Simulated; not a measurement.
Consider the substitution at a C–Si bond: `CN[SiH](C)N` + `[OH][Ge][SH]` → `C[S][Ge][OH]` + `CN[SiH2]N`.

Calculated with an electronic-structure code (gas phase, PBE0-D4/def2-TZVP geometries, no zero-point term in ΔE). CCSD(T)/CBS is the MP2 limit (def2-TZVPP, def2-QZVPP) plus CCSD(T) − MP2 in def2-TZVPP, frozen cores. Functionals use def2-TZVPP. B3LYP here is the variant with VWN-RPA as its local correlation; programs differ in this. For Ge outer-core shells are correlated without core-valence functions, which leaves a few kJ/mol of doubt a bond. Scalar relativity is left out up to krypton. One conformer a species, not always the lowest.

```csv
level,ΔE (kJ/mol),difference from CCSD(T)/CBS
B2PLYP,59.4,-1.4
PBE,56.9,-3.9
PBE0,59.5,-1.3
B3LYP,58.3,-2.5
MP2/def2-TZVPP,61.5,0.7
SCS-MP2/def2-TZVPP,58.8,-2.0
CCSD(T)/def2-TZVPP,62.4,1.6
MP2/def2-QZVPP,60.6,-0.2
SCS-MP2/def2-QZVPP,58.1,-2.7
MP2/CBS(def2),59.9,-0.9
CCSD(T)/CBS,60.8,0
```

Largest T1 diagnostic among the species: 0.015.

CCSD(T)/CBS has its own doubt, a few kJ/mol and more with outer-core shells, so smaller differences from it don't rank the levels.

Wall times of runs on species here (5 to 15 atoms): PBE0-D4/def2-TZVPP single point (4 runs), 2 to 7.5 s each; PBE0-D4/def2-TZVP vibrational analysis (2 runs), 52 to 99 s each. They ran on 2 to 4 threads of various AMD EPYC and Arm Neoverse processors (where recorded). Some hosts were shared with other jobs. The program was a development build.
